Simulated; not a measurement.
Consider the ligand exchange at a B–C bond: `CBC(C)N` + `OC=[Se]` → `CBOC=[Se]` + `CCN`.

Calculated with an electronic-structure code (gas phase, PBE0-D4/def2-TZVP geometries, no zero-point term in ΔE). CCSD(T)/CBS adds triple-zeta CCSD(T) − MP2 to the extrapolated MP2 energy (def2 sets, frozen cores). Functionals use def2-TZVPP. B3LYP here is the variant with VWN-RPA as its local correlation; programs differ in this. For Se outer-core shells are correlated without core-valence functions, which leaves a few kJ/mol of doubt a bond. Scalar relativity is left out up to krypton. Each species was taken in one conformer, which may not be the lowest.

```json
{"level": "PBE-D4", "ΔE (kcal/mol)": "-28.7", "difference from CCSD(T)/CBS": "2.0"}
{"level": "r2SCAN-D4", "ΔE (kcal/mol)": "-29.9", "difference from CCSD(T)/CBS": "0.8"}
{"level": "PBE0-D4", "ΔE (kcal/mol)": "-29.1", "difference from CCSD(T)/CBS": "1.6"}
{"level": "B3LYP-D4", "ΔE (kcal/mol)": "-31.2", "difference from CCSD(T)/CBS": "-0.5"}
{"level": "ωB97X-V", "ΔE (kcal/mol)": "-29.9", "difference from CCSD(T)/CBS": "0.8"}
{"level": "ωB97M-V", "ΔE (kcal/mol)": "-29.9", "difference from CCSD(T)/CBS": "0.8"}
{"level": "B2PLYP", "ΔE (kcal/mol)": "-31.5", "difference from CCSD(T)/CBS": "-0.8"}
{"level": "PBE", "ΔE (kcal/mol)": "-28.8", "difference from CCSD(T)/CBS": "1.9"}
{"level": "r2SCAN", "ΔE (kcal/mol)": "-30.0", "difference from CCSD(T)/CBS": "0.7"}
{"level": "PBE0", "ΔE (kcal/mol)": "-29.2", "difference from CCSD(T)/CBS": "1.5"}
{"level": "HF/def2-TZVPP", "ΔE (kcal/mol)": "-33.4", "difference from CCSD(T)/CBS": "-2.7"}
{"level": "SCS-MP2/def2-TZVPP", "ΔE (kcal/mol)": "-31.3", "difference from CCSD(T)/CBS": "-0.6"}
{"level": "CCSD/def2-TZVPP", "ΔE (kcal/mol)": "-31.0", "difference from CCSD(T)/CBS": "-0.3"}
{"level": "SCS-MP2/def2-QZVPP", "ΔE (kcal/mol)": "-31.2", "difference from CCSD(T)/CBS": "-0.5"}
{"level": "HF/CBS(def2)", "ΔE (kcal/mol)": "-33.4", "difference from CCSD(T)/CBS": "-2.7"}
{"level": "MP2/CBS(def2)", "ΔE (kcal/mol)": "-30.6", "difference from CCSD(T)/CBS": "0.1"}
{"level": "CCSD(T)/CBS", "ΔE (kcal/mol)": "-30.7", "difference from CCSD(T)/CBS": "0"}
```

Largest T1 diagnostic among the species: 0.017.

In def2-TZVPP, CCSD(T) changes the Hartree–Fock value by +2.4 kcal/mol (the triples alone add +0.0 kcal/mol) and MP2 changes it by +2.6 kcal/mol.

CCSD(T)/CBS has its own doubt, a few kJ/mol and more with outer-core shells, so smaller differences from it don't rank the levels.

Wall-clock times of runs on species here (5 to 15 atoms): PBE-D4/def2-TZVPP single point (4 runs), 1.2 to 3 s each on 2 to 4 threads; B3LYP-D4/def2-TZVPP single point (4 runs), 1.6 to 6 s each on 2 to 4 threads; B97M-V/def2-TZVPP single point (2 runs), 3.3 to 6 s each on 2 threads; wB97M-V/def2-TZVPP single point (4 runs), 4.1 to 14 s each on 2 to 4 threads; PBE0-D4/def2-TZVP relaxation (4 runs), 7.5 to 53 s each on 2 to 4 threads; CCSD(T)/def2-TZVPP single point (4 runs), 19 s to 15 min each on 2 to 4 threads. They ran on various Arm Neoverse and Intel Xeon processors (where recorded). Some hosts were shared with other jobs. The program was a development build.
